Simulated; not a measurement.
Consider the ligand exchange at a Ga–O bond: `[CH3][GaH][O]CF` + H₂S → `[CH3][GaH][SH]` + `OCF`.

Program: an electronic-structure code. Geometries: PBE0-D4/def2-TZVP. ΔE: electronic, gas phase. CCSD(T)/CBS adds triple-zeta CCSD(T) − MP2 to the extrapolated MP2 energy (def2 sets, frozen cores). This one scheme is used for every species. DFT in def2-TZVPP. For Ga outer-core shells are correlated without core-valence functions, which leaves a few kJ/mol of doubt a bond. Scalar relativity is left out up to krypton. Each species was taken in one conformer, which may not be the lowest.

| species | PBE0 energy (Eh) |
| --- | --- |
| `[CH3][GaH][O]CF` | -2179.34644 |
| H₂S | -399.26243 |
| `[CH3][GaH][SH]` | -2363.78009 |
| `OCF` | -214.84343 |

Q: Work out ΔE.

A: ΔE = (-2363.78009) + (-214.84343) − (-2179.34644) − (-399.26243) = -0.01465 Eh = -38.5 kJ/mol. CCSD(T)/CBS gives -29.1 kJ/mol.

Largest T1 diagnostic among the species: 0.013.

Wall-clock times of runs on species here: CCSD(T)/def2-TZVPP single point (4 runs), 0.3 s to 5.2 min each. They ran on 2 to 4 threads of Arm Neoverse V1 (where recorded). Some shared hosts; development build.
